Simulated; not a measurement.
The numbers below are computed, except where a source is named.
Ionisation of Md88+, [Ne] 3s2 3p1, to Md89+, [Ne] 3s2, under several functionals. Dirac Kohn-Sham, spin-unpolarised, spherical densities, finite nucleus; open shells fill j = l - 1/2 first; a radial shooting solver on a logarithmic mesh with Libxc functionals.

[
 {"functional": "exchange-only LDA", "E(Md88+) (hartree)": "-24372.6869", "Exc (hartree)": "-221.3760", "IE (eV)": "14831.2", "-e(HOMO) (eV)": "14726.2", "<r> HOMO (bohr)": "0.1102", "IE error (eV)": "+31.2"},
 {"functional": "exchange-only B88", "E(Md88+) (hartree)": "-24392.7043", "Exc (hartree)": "-241.5207", "IE (eV)": "14837.0", "-e(HOMO) (eV)": "14732.1", "<r> HOMO (bohr)": "0.1102", "IE error (eV)": "+37.0"},
 {"functional": "exchange-only PBE", "E(Md88+) (hartree)": "-24391.2923", "Exc (hartree)": "-240.0977", "IE (eV)": "14834.9", "-e(HOMO) (eV)": "14730.0", "<r> HOMO (bohr)": "0.1102", "IE error (eV)": "+34.9"},
 {"functional": "PW91", "E(Md88+) (hartree)": "-24393.0805", "Exc (hartree)": "-241.8950", "IE (eV)": "14838.5", "-e(HOMO) (eV)": "14733.6", "<r> HOMO (bohr)": "0.1102", "IE error (eV)": "+38.5"},
 {"functional": "PBE", "E(Md88+) (hartree)": "-24391.8166", "Exc (hartree)": "-240.6222", "IE (eV)": "14836.2", "-e(HOMO) (eV)": "14731.4", "<r> HOMO (bohr)": "0.1102", "IE error (eV)": "+36.2"}
]

NIST Atomic Spectra Database: 14800 eV (theoretical). Closest: exchange-only LDA. The Delta-SCF values span 7.25 eV, the total energies 20.39 hartree. The highest occupied level is 3p1/2. Spin polarisation and multiplet splitting are left out, so open shells lie too high by an amount that depends on their filling.

Beside tabulated values, note that spin-unpolarised runs miss the spin-polarisation part of the exchange energy of open shells.

Time and hardware: 10 timed runs behind this took 0.04 to 0.06 s of wall time each (median 0.05 s), on one thread (processor not recorded).
